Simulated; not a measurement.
Nudged elastic band run: BCl2H3S

Input file:

```yaml
crystal:
  periodic: [false, false, false]
  atoms:
    - { symbol: B, position_ang: [-0.007525, 0.320676, 0.045692] }
    - { symbol: Cl, position_ang: [-0.15926, 0.767847, 1.754704] }
    - { symbol: H, position_ang: [1.081562, 0.206195, -0.446048] }
    - { symbol: Cl, position_ang: [-1.441814, 0.315922, -0.993064] }
    - { symbol: S, position_ang: [0.089977, -2.705153, 0.524295] }
    - { symbol: H, position_ang: [-1.225883, -2.703783, 0.169085] }
    - { symbol: H, position_ang: [-0.211257, -2.361705, 1.808037] }
basis:
  gaussian: { orbitals: def2-SVP }
hamiltonian:
  xc: blyp
  dispersion: d4
neb:
  order_check: false
  images: 5
  f_tol: 0.05
  max_iterations: 60
  final_atoms:
    - { symbol: B, position_ang: [0.01774908, -0.58569316, -0.54041582] }
    - { symbol: Cl, position_ang: [-0.24516289, 0.10241867, 2.91622281] }
    - { symbol: H, position_ang: [1.05865382, 0.01977645, -0.54274869] }
    - { symbol: Cl, position_ang: [-1.45612241, 0.183869, -1.1238588] }
    - { symbol: S, position_ang: [0.07705267, -2.2982542, 0.04359788] }
    - { symbol: H, position_ang: [-1.24936253, -2.59485712, -0.1016662] }
    - { symbol: H, position_ang: [-0.07700774, -0.98726063, 2.21156982] }
  initial_path:
    images:
      - { positions_ang: [[-0.007525, 0.320676, 0.045692], [-0.15926, 0.767847, 1.754704], [1.081562, 0.206195, -0.446048], [-1.441814, 0.315922, -0.993064], [0.089977, -2.705153, 0.524295], [-1.225883, -2.703783, 0.169085], [-0.211257, -2.361705, 1.808037]] }
      - { positions_ang: [[0.00339594, 0.2118874, 0.03217155], [-0.10131177, 0.5068615, 1.9081643], [1.07378491, 0.12728509, -0.492368], [-1.48804021, 0.22430601, -0.97285258], [-0.04440312, -2.49001352, 0.57798284], [-1.11310053, -2.73795851, -0.00408126], [-0.20452521, -2.00236897, 1.81368414]] }
      - { positions_ang: [[0.01431688, 0.10309879, 0.0186511], [-0.04336354, 0.24587599, 2.0616246], [1.06600783, 0.04837519, -0.538688], [-1.53426642, 0.13269001, -0.95264116], [-0.17878325, -2.27487403, 0.63167069], [-1.00031807, -2.77213401, -0.17724751], [-0.19779343, -1.64303294, 1.81933128]] }
      - { positions_ang: [[0.02523783, -0.00568981, 0.00513065], [0.01458468, -0.01510951, 2.2150849], [1.05823074, -0.03053472, -0.58500799], [-1.58049263, 0.04107402, -0.93242974], [-0.31316337, -2.05973455, 0.68535853], [-0.8875356, -2.80630952, -0.35041377], [-0.19106164, -1.28369691, 1.82497841]] }
      - { positions_ang: [[0.02274158, -0.19902426, -0.17671817], [-0.07199784, 0.02406655, 2.44879754], [1.05837177, -0.01376433, -0.57092156], [-1.53903589, 0.08867234, -0.99623942], [-0.18309136, -2.1392411, 0.47143831], [-1.00814458, -2.73582538, -0.26749791], [-0.15304368, -1.18488482, 1.95384222]] }
      - { positions_ang: [[0.02024533, -0.39235871, -0.35856699], [-0.15858036, 0.06324261, 2.68251017], [1.05851279, 0.00300606, -0.55683513], [-1.49757915, 0.13627067, -1.06004911], [-0.05301935, -2.21874765, 0.2575181], [-1.12875356, -2.66534125, -0.18458205], [-0.11502571, -1.08607273, 2.08270602]] }
      - { positions_ang: [[0.01774908, -0.58569316, -0.54041582], [-0.24516289, 0.10241867, 2.91622281], [1.05865382, 0.01977645, -0.54274869], [-1.45612241, 0.183869, -1.1238588], [0.07705267, -2.2982542, 0.04359788], [-1.24936253, -2.59485712, -0.1016662], [-0.07700774, -0.98726063, 2.21156982]] }
```

Run as:

```bash
$ dft run input.yaml --threads 1 --pin off --max-ram 2048MiB --backend cpu --events-out ev --progress --plain --runs-dir out
```

Output, in part (warnings, iteration lines, the closing report on the highest movable image, with atoms numbered from 0):

```
NEB end point (image 0): max|allowed force component| = 2.397e-2 eV/Å (the criterion of neb.relax_end_points is 1.000e-2)
NEB end point (image 6): max|allowed force component| = 2.668e-2 eV/Å (the criterion of neb.relax_end_points is 1.000e-2)
NEB iter   1: max|band force component| = 5.393e0 eV/Å  barrier→ = 3.7576 eV  barrier← = 3.6421 eV  Δτ_max = 0.2000 Å  (179 SCF iters)
NEB iter   2: max|band force component| = 2.809e0 eV/Å  barrier→ = 1.9953 eV  barrier← = 1.8799 eV  Δτ_max = 0.2000 Å  (145 SCF iters)
NEB iter   3: max|band force component| = 1.511e0 eV/Å  barrier→ = 1.0824 eV  barrier← = 0.9669 eV  Δτ_max = 0.2000 Å  (145 SCF iters)
NEB iter   4: max|band force component| = 9.548e-1 eV/Å  barrier→ = 0.8669 eV  barrier← = 0.7514 eV  Δτ_max = 0.1974 Å  (146 SCF iters)
NEB iter   5: max|band force component| = 6.908e-1 eV/Å  barrier→ = 0.7214 eV  barrier← = 0.6060 eV  Δτ_max = 0.1276 Å  (136 SCF iters)
NEB iter   6: max|band force component| = 6.477e-1 eV/Å  barrier→ = 0.6434 eV  barrier← = 0.5280 eV  CI = image 3  Δτ_max = 0.2000 Å  (136 SCF iters)
NEB iter   7: max|band force component| = 4.327e-1 eV/Å  barrier→ = 0.7505 eV  barrier← = 0.6351 eV  CI = image 3  Δτ_max = 0.1312 Å  (133 SCF iters)
NEB iter   8: max|band force component| = 3.855e-1 eV/Å  barrier→ = 0.7426 eV  barrier← = 0.6271 eV  CI = image 3  Δτ_max = 0.1077 Å  (133 SCF iters)
NEB iter   9: max|band force component| = 2.411e-1 eV/Å  barrier→ = 0.7341 eV  barrier← = 0.6187 eV  CI = image 3  Δτ_max = 0.1952 Å  (123 SCF iters)
NEB iter  10: max|band force component| = 4.175e-1 eV/Å  barrier→ = 0.7292 eV  barrier← = 0.6137 eV  CI = image 3  Δτ_max = 0.0704 Å  (128 SCF iters)
NEB iter  11: max|band force component| = 1.084e-1 eV/Å  barrier→ = 0.7283 eV  barrier← = 0.6129 eV  CI = image 3  Δτ_max = 0.0526 Å  (124 SCF iters)
NEB iter  12: max|band force component| = 6.449e-2 eV/Å  barrier→ = 0.7281 eV  barrier← = 0.6127 eV  CI = image 3  Δτ_max = 0.0190 Å  (122 SCF iters)
NEB iter  13: max|band force component| = 5.167e-2 eV/Å  barrier→ = 0.7281 eV  barrier← = 0.6127 eV  CI = image 3  Δτ_max = 0.0324 Å  (117 SCF iters)
NEB iter  14: max|band force component| = 4.934e-2 eV/Å  barrier→ = 0.7281 eV  barrier← = 0.6127 eV  CI = image 3  Δτ_max = 0.0000 Å  (243 SCF iters)
Total energy: -36594.70233415 eV, -1344.8305060000 hartree
Atom 0 at    -0.019755    -0.350791    -0.074530 Å, force     0.003861     0.000155     0.002367 eV/Å
Atom 1 at    -0.273733     0.105402     2.064157 Å, force    -0.000315     0.001202    -0.000653 eV/Å
Atom 2 at     1.064635     0.114207    -0.309475 Å, force     0.000248     0.000178    -0.000013 eV/Å
Atom 3 at    -1.449545     0.196382    -0.991201 Å, force    -0.003014     0.000466    -0.001675 eV/Å
Atom 4 at     0.108804    -2.292084     0.270014 Å, force    -0.000608     0.000039    -0.001072 eV/Å
Atom 5 at    -1.230852    -2.549134     0.202705 Å, force    -0.000482    -0.000782     0.000099 eV/Å
Atom 6 at    -0.073754    -1.383983     1.701030 Å, force     0.000310    -0.001258     0.000947 eV/Å
Dipole moment:    -0.054160    -0.378849     0.087350 e Å
```

It converged. A vibrational analysis at the climbing image gives one clearly imaginary mode, 653i cm⁻¹: a first-order saddle point. The orbitals stay closed-shell, which can raise the energy where a bond breaks towards radicals; this wasn't checked here.

Final band (atoms are numbered from 1 in the order of the input):

```json
{"image": "0", "path coordinate (Å)": "0.00", "energy (eV)": "0.00", "B1–Cl2 (Å)": "1.77", "S5–H7 (Å)": "1.36", "B1–S5 (Å)": "3.06"}
{"image": "1", "path coordinate (Å)": "0.55", "energy (eV)": "0.04", "B1–Cl2 (Å)": "1.80", "S5–H7 (Å)": "1.36", "B1–S5 (Å)": "2.64"}
{"image": "2", "path coordinate (Å)": "1.11", "energy (eV)": "0.27", "B1–Cl2 (Å)": "1.90", "S5–H7 (Å)": "1.39", "B1–S5 (Å)": "2.20"}
{"image": "3", "path coordinate (Å)": "1.66", "energy (eV)": "0.73", "B1–Cl2 (Å)": "2.20", "S5–H7 (Å)": "1.70", "B1–S5 (Å)": "1.98"}
{"image": "4", "path coordinate (Å)": "2.11", "energy (eV)": "0.41", "B1–Cl2 (Å)": "2.65", "S5–H7 (Å)": "2.07", "B1–S5 (Å)": "1.86"}
{"image": "5", "path coordinate (Å)": "2.56", "energy (eV)": "0.16", "B1–Cl2 (Å)": "3.12", "S5–H7 (Å)": "2.34", "B1–S5 (Å)": "1.82"}
{"image": "6", "path coordinate (Å)": "3.01", "energy (eV)": "0.12", "B1–Cl2 (Å)": "3.53", "S5–H7 (Å)": "2.54", "B1–S5 (Å)": "1.81"}
```

Run time: 2.9 min on 1 thread of Arm Neoverse V1 (shared host), peak memory 0.12 GiB.
